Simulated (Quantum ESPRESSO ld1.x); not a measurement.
Results of a calculation; reference values are marked as such.
All-electron atom: Ac4+ in [Hg] 6p5.

Level of theory: scalar-relativistic Kohn-Sham, LDA (Slater exchange, Perdew-Zunger correlation), spin-polarised, spherical densities, point nucleus; open shells are filled with parallel spins first (ld1.x of Quantum ESPRESSO 7.5).

Energy parts (eV):
| part | energy |
|---|---|
| total | -699000.8 |
| kinetic | 811993.7 |
| electron-nucleus | -1758394.0 |
| Hartree | 259120.8 |
| exchange-correlation | -11721.3 |

Orbitals (lengths in bohr, moments of r in powers of bohr; <r^-3> diverges for s and p1/2; r(90%) holds 90 % of the orbital's charge):
1s up: occ. 1; eigenvalue (eV) -107080; r(90%) 0.0264; <r^2> 0.0002870
1s down: occ. 1; eigenvalue (eV) -107080; r(90%) 0.0264; <r^2> 0.0002870
2s up: occ. 1; eigenvalue (eV) -19798.1; r(90%) 0.0939; <r^2> 0.004308
2s down: occ. 1; eigenvalue (eV) -19798.1; r(90%) 0.0939; <r^2> 0.004308
2p up: occ. 3; eigenvalue (eV) -16629.9; r(90%) 0.0910; <r^-3> 41300; <r^2> 0.003793
2p down: occ. 3; eigenvalue (eV) -16629.8; r(90%) 0.0910; <r^-3> 41300; <r^2> 0.003793
3s up: occ. 1; eigenvalue (eV) -4963.42; r(90%) 0.228; <r^2> 0.02762
3s down: occ. 1; eigenvalue (eV) -4963.39; r(90%) 0.228; <r^2> 0.02762
3p up: occ. 3; eigenvalue (eV) -4076.70; r(90%) 0.238; <r^-3> 9888; <r^2> 0.02928
3p down: occ. 3; eigenvalue (eV) -4076.67; r(90%) 0.238; <r^-3> 9888; <r^2> 0.02928
3d up: occ. 5; eigenvalue (eV) -3268.84; r(90%) 0.223; <r^-3> 1131; <r^2> 0.02432
3d down: occ. 5; eigenvalue (eV) -3268.81; r(90%) 0.223; <r^-3> 1131; <r^2> 0.02432
4s up: occ. 1; eigenvalue (eV) -1259.13; r(90%) 0.483; <r^2> 0.1288
4s down: occ. 1; eigenvalue (eV) -1259.09; r(90%) 0.483; <r^2> 0.1288
4p up: occ. 3; eigenvalue (eV) -969.174; r(90%) 0.524; <r^-3> 2553; <r^2> 0.1494
4p down: occ. 3; eigenvalue (eV) -969.131; r(90%) 0.524; <r^-3> 2553; <r^2> 0.1494
4d up: occ. 5; eigenvalue (eV) -664.576; r(90%) 0.559; <r^-3> 263.9; <r^2> 0.1641
4d down: occ. 5; eigenvalue (eV) -664.529; r(90%) 0.559; <r^-3> 263.9; <r^2> 0.1641
4f up: occ. 7; eigenvalue (eV) -336.634; r(90%) 0.590; <r^-3> 57.72; <r^2> 0.1688
4f down: occ. 7; eigenvalue (eV) -336.585; r(90%) 0.590; <r^-3> 57.73; <r^2> 0.1687
5s up: occ. 1; eigenvalue (eV) -298.237; r(90%) 1.01; <r^2> 0.5686
5s down: occ. 1; eigenvalue (eV) -298.135; r(90%) 1.01; <r^2> 0.5685
5p up: occ. 3; eigenvalue (eV) -210.389; r(90%) 1.15; <r^-3> 576.7; <r^2> 0.7256
5p down: occ. 3; eigenvalue (eV) -210.275; r(90%) 1.15; <r^-3> 576.9; <r^2> 0.7251
5d up: occ. 5; eigenvalue (eV) -115.308; r(90%) 1.40; <r^-3> 47.01; <r^2> 1.044
5d down: occ. 5; eigenvalue (eV) -115.125; r(90%) 1.40; <r^-3> 47.12; <r^2> 1.041
5f up: occ. 0; eigenvalue (eV) -33.2640; r(90%) 2.48; <r^-3> 4.027; <r^2> 2.944
5f down: occ. 0; eigenvalue (eV) -32.7943; r(90%) 2.48; <r^-3> 4.077; <r^2> 2.936
6s up: occ. 1; eigenvalue (eV) -74.8589; r(90%) 2.21; <r^2> 2.727
6s down: occ. 1; eigenvalue (eV) -74.2629; r(90%) 2.21; <r^2> 2.722
6p up: occ. 3; eigenvalue (eV) -53.0655; r(90%) 2.65; <r^-3> 102.1; <r^2> 3.889
6p down: occ. 2; eigenvalue (eV) -52.4231; r(90%) 2.66; <r^-3> 102.1; <r^2> 3.901
6d up: occ. 0; eigenvalue (eV) -30.8453; r(90%) 3.59; <r^-3> 6.511; <r^2> 7.011
6d down: occ. 0; eigenvalue (eV) -30.3548; r(90%) 3.62; <r^-3> 6.347; <r^2> 7.120
7s up: occ. 0; eigenvalue (eV) -28.5639; r(90%) 4.45; <r^2> 11.29
7s down: occ. 0; eigenvalue (eV) -28.3169; r(90%) 4.47; <r^2> 11.41
7p up: occ. 0; eigenvalue (eV) -21.9695; r(90%) 5.30; <r^-3> 28.10; <r^2> 15.97
7p down: occ. 0; eigenvalue (eV) -21.8105; r(90%) 5.33; <r^-3> 27.72; <r^2> 16.16

The highest occupied level is 6p down at -52.423 eV. Summed over all electrons, <r^2> = 46.50 bohr^2, which gives a Langevin (diamagnetic) susceptibility term of -36.8 x 10^-6 cm^3/mol. The density falls to 0.001 e/bohr^3 at r = 3.53 bohr.

Cost: the run behind this took 1.6 s of wall time on one thread (processor not recorded).
